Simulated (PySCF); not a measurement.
# Isomerisation enthalpies of C7H14

**Experimental background.**

From CRC Handbook of Chemistry and Physics, for the gas at 298.15 K: enthalpy of formation of `CC1CCCCC1` -154.7 kJ/mol; enthalpy of formation of `CCC1CCCC1` (ethylcyclopentane) -126.9 kJ/mol; enthalpy of formation of `C1CCCCCC1` (cycloheptane) -118.1 kJ/mol; enthalpy of formation of `CC(C)=CC(C)C` (2,4-dimethyl-2-pentene) -88.7 kJ/mol; enthalpy of formation of `C=C(C)C(C)(C)C` (2,3,3-trimethyl-1-butene) -85.5 kJ/mol; enthalpy of formation of `C=C(C)CC(C)C` (2,4-dimethyl-1-pentene) -83.8 kJ/mol; enthalpy of formation of `C=CCCC(C)C` (5-methyl-1-hexene) -65.7 kJ/mol; enthalpy of formation of `C=CCCCCC` (1-heptene) -62.3 kJ/mol.

The results are set against them at the end.

Differences of these values give the isomerisation enthalpies. Geometries: GFN2-xTB; runs in PySCF, gas phase, with a dispersion term only where the level names one. Total electronic energies (Eh):

```tsv
SMILES	PBE0/pcSseg-1
CC1CCCCC1	-274.81577
CCC1CCCC1	-274.80493
C1CCCCCC1	-274.80340
CC(C)=CC(C)C	-274.78456
C=C(C)C(C)(C)C	-274.77874
C=C(C)CC(C)C	-274.78185
C=CCCC(C)C	-274.77576
C=CCCCCC	-274.77557
```

Zero-point and thermal terms are left out, so the computed numbers are electronic energies.

## Comparison

Relative to `CC1CCCCC1`, the lowest by measurement, in kJ/mol (measured: enthalpies at 298.15 K; computed: electronic energies):

```csv
SMILES,measured,PBE0/pcSseg-1
CC1CCCCC1,0.0,0.0
CCC1CCCC1,27.8,28.4
C1CCCCCC1,36.6,32.5
CC(C)=CC(C)C,66.0,81.9
C=C(C)C(C)(C)C,69.2,97.2
C=C(C)CC(C)C,70.9,89.1
C=CCCC(C)C,89.0,105.1
C=CCCCCC,92.4,105.6
```

Measured values: -154.7 kJ/mol (298.15 K; CRC Handbook of Chemistry and Physics) for the first row; the others come from the same table. Mean unsigned miss over the other isomers: PBE0/pcSseg-1 13.7 kJ/mol. One conformer stands for `CC1CCCCC1`, `CCC1CCCC1`, `C1CCCCCC1`, `CC(C)=CC(C)C`, `C=C(C)CC(C)C`, `C=CCCC(C)C` and `C=CCCCCC`, not necessarily the lowest, while the measurement averages over conformers. Where a level misses, the cause wasn't examined.

The values belong to the conformer `[CH2:1]=[C:2]([CH3:3])[C:4]([CH3:5])([CH3:6])[CH3:7]`: C1–C2–C4–C5 107°.

Timing: 8 timed runs behind this (PBE0/pcSseg-1 NMR shielding; inputs of 21 atoms) took 24 to 53 s of wall time each (median 30 s), on one thread of various Arm Neoverse and Intel Xeon processors (where recorded). Some hosts were shared with other jobs.
